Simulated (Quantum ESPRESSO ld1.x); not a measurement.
These are the eigenvalues of the occupied orbitals of an atom or ion with whole-number occupations (eV). Method: Dirac Kohn-Sham, PBEsol, spin-unpolarised, spherical densities, point nucleus; computed with ld1.x of Quantum ESPRESSO 7.5.

orbital  eigenvalue
1s1/2       -125301
2s1/2      -23691.2
2p1/2      -22861.0
2p3/2      -18364.3
3s1/2      -6043.44
3p1/2      -5667.50
3p3/2      -4622.57
3d3/2      -4037.60
3d5/2      -3829.65
4s1/2      -1570.38
4p1/2      -1399.74
4p3/2      -1122.79
4d3/2      -854.284
4d5/2      -803.947
4f5/2      -450.396
4f7/2      -436.916
5s1/2      -355.832
5p1/2      -288.032
5p3/2      -219.820
5d3/2      -121.153
5d5/2      -111.021
6s1/2      -55.4098
6p1/2      -35.9061
6p3/2      -25.4063
5f5/2       -7.8409
5f7/2       -6.7040
6d3/2       -6.2341

Which element is it, and in what charge state? The configuration may be excited. Open shells, if any, fill j = l - 1/2 first.

Answer. Z = 95, americium, charge +1: Am+ in [Rn] 5f7 6d1. The list shows which subshells hold electrons but not how many an open one holds; the 1s level, -4604.7 hartree, gives Z - s = 96.0 by -(Z - s)^2/2, which with screening and relativity narrows Z to a few neighbours, and the depths of the outer levels then fix element, charge and occupations together.

Timing: the calculation behind this took 1.1 s on one thread (processor not recorded).
